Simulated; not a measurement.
Reactions of C₂H₅GeN (`[GeH3][N]1C=C1`).

Gas-phase electronic energies from the program, PBE0-D4/def2-TZVP geometries. CCSD(T)/CBS is the MP2 limit (def2-TZVPP, def2-QZVPP) plus CCSD(T) − MP2 in def2-TZVPP, frozen cores. This one scheme is used for every species. Functionals use def2-TZVPP. def2 core potentials past Kr. For Ge, Te outer-core shells are correlated without core-valence functions, which leaves a few kJ/mol of doubt a bond. Scalar relativity is left out up to krypton. One conformer a species, not always the lowest.

| reaction | ωB97X-V (kJ/mol) | MP2/CBS(def2) (kJ/mol) | PBE0-D4 (kJ/mol) | r2SCAN-D4 (kJ/mol) |
| --- | --- | --- | --- | --- |
| `[GeH3][N]1C=C1` + H₂ → GeH₄ + `C1=CN1` | -40 | -24 | -41 | -35 |
| `[GeH3][N]1C=C1` + `NCS` → `SC[NH][GeH3]` + `C1=CN1` | -28 | -24 | -27 | -26 |
| `[GeH3][N]1C=C1` + `CC(F)CF` → `FC[CH](F)[GeH3]` + `CN1C=C1` | 49 | 54 | 47 | 51 |
| `[GeH3][N]1C=C1` + `[SiH3]B(Cl)Cl` → `ClB(Cl)[SiH2][GeH3]` + `C1=CN1` | -40 | -36 | -52 | -45 |
| `[GeH3][N]1C=C1` + `CCO` → `CC[O][GeH3]` + `C1=CN1` | -42 | -35 | -36 | -38 |
| `[GeH3][N]1C=C1` + `[CH3][Ge]([OH])([OH])[SiH3]` → `[OH][Ge]([OH])([SiH3])[GeH3]` + `CN1C=C1` | 18 | 28 | 10 | 17 |
| `[GeH3][N]1C=C1` + `OC[TeH]` → `[GeH3][O]C[TeH]` + `C1=CN1` | -37 | -30 | -29 | -30 |
| `[GeH3][N]1C=C1` + `N=C=O` → `O=C=[N][GeH3]` + `C1=CN1` | -60 | -54 | -55 | -52 |

(1) Give the CCSD(T)/CBS values in the same order. (Estimate.)

Largest T1 diagnostic: 0.018, for `N=C=O`.

## Answers

(1) Computed: -34, -26, 51, -40, -37, 23, -32, -55 kJ/mol.

Wall times of runs on species here (2 to 13 atoms): PBE0-D4/def2-TZVPP single point (19 runs), 0.05 to 5 s each on 2 to 4 threads, plus one NVIDIA H100 GPU for 3 of the runs; PBE0-D4/def2-TZVP vibrational analysis (13 runs), 0.15 s to 2.9 min each on 2 to 4 threads. They ran on various AMD EPYC, Arm Neoverse and Intel Xeon processors (where recorded). Some hosts and some GPUs were shared, so the times are rough. The program was a development build.
